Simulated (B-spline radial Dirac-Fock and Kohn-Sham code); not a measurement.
EELS cross sections of the Rn O5 (5d5/2) edge

System: atomic radon, configuration 1s2 2s2 2p6 3s2 3p6 3d10 4s2 4p6 4d10 4f14 5s2 5p6 5d10 6s2 6p6. Model: the first Born approximation with generalised oscillator strengths from a Dirac-Hartree-Slater potential (longitudinal and transverse terms; continuum final states only, so no white lines or fine structure). Program: a radial B-spline solver. The edge is taken at 51.13 eV (orbital energy of the model).

Generalised oscillator strength df/dE of the whole subshell in 10⁻³ per eV, against momentum transfer:

| q (1/a₀) | 3 eV above | 6 eV above | 50 eV above | 250 eV above |
| --- | --- | --- | --- | --- |
| 0.0400 | 35.6 | 120 | 34.6 | 1.01 |
| 0.0695 | 35.6 | 120 | 34.7 | 1.01 |
| 0.121 | 35.6 | 119 | 35.0 | 1.01 |
| 0.210 | 35.8 | 117 | 35.8 | 1.01 |
| 0.365 | 36.0 | 112 | 38.3 | 1.02 |
| 0.634 | 35.7 | 97.8 | 44.8 | 1.05 |
| 1.10 | 29.6 | 65.8 | 55.3 | 1.29 |
| 1.91 | 11.6 | 21.8 | 44.7 | 3.54 |
| 3.33 | 1.61 | 2.85 | 8.10 | 16.4 |
| 5.78 | 0.205 | 0.320 | 0.930 | 3.85 |
| 10.0 | 0.00157 | 0.00236 | 0.00846 | 0.136 |
| 17.5 | 0.000291 | 0.000402 | 0.00103 | 0.00302 |
| 30.3 | 4.66e-06 | 6.67e-06 | 1.86e-05 | 5.62e-05 |

As q goes to zero the values tend to the optical oscillator strength. At 250 eV above the edge the largest value on this grid is at q = 3.33 per a₀; a free electron at rest would take up the loss of 301 eV at q = 4.70 per a₀, where the Bethe ridge forms once the loss is well above the edge energy.

Values without a named source are computed, but for edge energies of neutral atoms, which are taken from tables.
